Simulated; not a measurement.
Neutral oganesson, 118 electrons, occupied as [Rn] 5f14 6d10 7p6 6f2 (a chosen configuration; the ground configuration is not known). Method: scalar-relativistic Kohn-Sham, r2SCAN, spin-polarised, spherical densities, finite nucleus; open shells are filled with parallel spins first (spin-orbit coupling, left out, can overturn this in heavy ions); meta-GGA in the generalised Kohn-Sham scheme; Fermi nuclear charge, rms radius 6.14 fm (estimated from 0.836 A^(1/3) + 0.57 fm); computed with a radial shooting solver on a logarithmic mesh with Libxc functionals.

Normalised radial functions P(r) = r R(r), r in bohr:

```
   r/bohr * 6d down, o 7p up, + 7p down (the largest magnitude, 0.936, reaches the edge; | marks zero, & curves that meet)
0.0007287                             &
 0.001256                             &
 0.002146                             &
 0.003697                             *&
 0.006319                             *&
   0.0108                             |*&
  0.01861                             | *&
   0.0318                             | &  *
  0.05436                           & |       *
  0.09365                          &  |   *
   0.1601                   *         |    &
   0.2758                            &*
   0.4713                        &    |              *
   0.8056           *                 |          &
    1.388  *                 &        |
    2.372       +o             *      |
    4.054                      &      *
    6.985                             &
    11.94                             &
    20.57                             &
    35.16                             &
```

6d down: eigenvalue -50.177 eV, 3 radial nodes at r = 0.110, 0.277, 0.633 bohr, <r> = 1.28 bohr, 90 % of the charge inside 1.85 bohr. 7p up: eigenvalue -16.718 eV, 5 radial nodes at r = 0.0419, 0.119, 0.262, 0.539, 1.18 bohr, <r> = 2.42 bohr, 90 % of the charge inside 3.48 bohr. 7p down: eigenvalue -16.505 eV, 5 radial nodes at r = 0.0419, 0.119, 0.262, 0.539, 1.18 bohr, <r> = 2.42 bohr, 90 % of the charge inside 3.46 bohr.

The calculation behind this took 0.44 s of wall time on one thread of AMD EPYC 7R43. The host was shared, so the time is rough.
